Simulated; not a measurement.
Results of a calculation; reference values are marked as such.
Problem. Ionisation of Sg2+, [Rn] 5f14 6d3 7s1, to Sg3+, [Rn] 5f14 6d3, under several functionals. Scalar-relativistic Kohn-Sham, spin-polarised, spherical densities, point nucleus; open shells are filled with parallel spins first (spin-orbit coupling, left out, can overturn this in heavy ions); a radial shooting solver on a logarithmic mesh with Libxc functionals. Known Delta-SCF values: exchange-only LDA 26.246 eV. What does BP86 give, and what is its highest occupied eigenvalue?

Solution. 26.864 eV by Delta-SCF; the 6d eigenvalue is -21.222 eV. NIST: 25.8 eV (semi-empirical).

Run times: 8 timed runs behind this took 0.4 to 0.44 s of wall time each (median 0.42 s), on one thread (processor not recorded).
